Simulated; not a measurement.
NiCl2(CO)2 (NiC2Cl2O2), 7 atoms. Hardware: 4 threads of Arm Neoverse V1 on a shared host.

Correlated methods freeze 19 core orbitals; core or outer-core shells of Ni are correlated, in sets that lack core-valence functions.

Question: How many basis functions does each of these runs have, and roughly what does it cost? B2PLYP/def2-TZVP, charge 0 triplet, energy, from earlier orbitals; LC-ωPBE (ω = 0.30 bohr⁻¹)/def2-SVP, charge 1 quartet at the geometry of the charge 0 triplet, energy, from earlier orbitals; LC-ωPBE (ω = 0.15 bohr⁻¹)/def2-SVP, charge 1 quartet at the geometry of the charge 0 triplet, energy, from earlier orbitals; def2-SVP, charge 0 triplet, CASSCF(8,5) and NEVPT2 averaged over 10 triplets and 15 singlets; B2PLYP/def2-TZVP, charge 0 singlet, energy, from earlier orbitals; LC-ωPBE (ω = 0.20 bohr⁻¹)/def2-SVP, charge 0 triplet, energy, from earlier orbitals; r2SCAN-D4/def2-TZVPD, charge -1 doublet at the geometry of the charge 0 triplet, energy, from earlier orbitals; LC-ωPBE (ω = 0.15 bohr⁻¹)/def2-SVP, charge 0 triplet, energy, from earlier orbitals; CCSD(T)/def2-SVP, charge 0 singlet, energy, from earlier orbitals; PBE-D4/def2-TZVPD, charge 0 triplet, energy, from earlier orbitals; LC-ωPBE (ω = 0.10 bohr⁻¹)/def2-SVP, charge 0 singlet, energy, from earlier orbitals; PBE0-D4/def2-TZVPD, charge -1 doublet at the geometry of the charge 0 triplet, energy.

Answer: Other jobs shared the machine, so times can vary by a factor of up to 3. A dash marks memory too small to be measured apart from the calling script's.

```json
{"run": "LC-ωPBE (ω = 0.10 bohr⁻¹)/def2-SVP, charge 0 singlet, energy, from earlier orbitals", "functions": "123", "fitting or Cholesky vectors": "1384", "wall time": "2.3 s", "peak host memory (GiB)": "–"}
{"run": "LC-ωPBE (ω = 0.15 bohr⁻¹)/def2-SVP, charge 0 triplet, energy, from earlier orbitals", "functions": "123", "fitting or Cholesky vectors": "1384", "wall time": "7.5 s", "peak host memory (GiB)": "–"}
{"run": "LC-ωPBE (ω = 0.20 bohr⁻¹)/def2-SVP, charge 0 triplet, energy, from earlier orbitals", "functions": "123", "fitting or Cholesky vectors": "1384", "wall time": "8 s", "peak host memory (GiB)": "–"}
{"run": "B2PLYP/def2-TZVP, charge 0 singlet, energy, from earlier orbitals", "functions": "243", "fitting or Cholesky vectors": "1668", "wall time": "8.5 s", "peak host memory (GiB)": "0.69"}
{"run": "LC-ωPBE (ω = 0.15 bohr⁻¹)/def2-SVP, charge 1 quartet at the geometry of the charge 0 triplet, energy, from earlier orbitals", "functions": "123", "fitting or Cholesky vectors": "1384", "wall time": "9 s", "peak host memory (GiB)": "–"}
{"run": "PBE-D4/def2-TZVPD, charge 0 triplet, energy, from earlier orbitals", "functions": "294", "fitting or Cholesky vectors": "1738", "wall time": "9 s", "peak host memory (GiB)": "0.62"}
{"run": "LC-ωPBE (ω = 0.30 bohr⁻¹)/def2-SVP, charge 1 quartet at the geometry of the charge 0 triplet, energy, from earlier orbitals", "functions": "123", "fitting or Cholesky vectors": "1384", "wall time": "11 s", "peak host memory (GiB)": "–"}
{"run": "def2-SVP, charge 0 triplet, CASSCF(8,5) and NEVPT2 averaged over 10 triplets and 15 singlets", "functions": "123", "fitting or Cholesky vectors": "2223", "wall time": "16 s", "peak host memory (GiB)": "0.72"}
{"run": "r2SCAN-D4/def2-TZVPD, charge -1 doublet at the geometry of the charge 0 triplet, energy, from earlier orbitals", "functions": "294", "fitting or Cholesky vectors": "1738", "wall time": "18 s", "peak host memory (GiB)": "0.71"}
{"run": "B2PLYP/def2-TZVP, charge 0 triplet, energy, from earlier orbitals", "functions": "243", "fitting or Cholesky vectors": "1668", "wall time": "21 s", "peak host memory (GiB)": "1"}
{"run": "CCSD(T)/def2-SVP, charge 0 singlet, energy, from earlier orbitals", "functions": "123", "fitting or Cholesky vectors": "1208", "wall time": "22 s", "peak host memory (GiB)": "0.76"}
{"run": "PBE0-D4/def2-TZVPD, charge -1 doublet at the geometry of the charge 0 triplet, energy", "functions": "294", "fitting or Cholesky vectors": "1901", "wall time": "53 s", "peak host memory (GiB)": "2.3"}
```
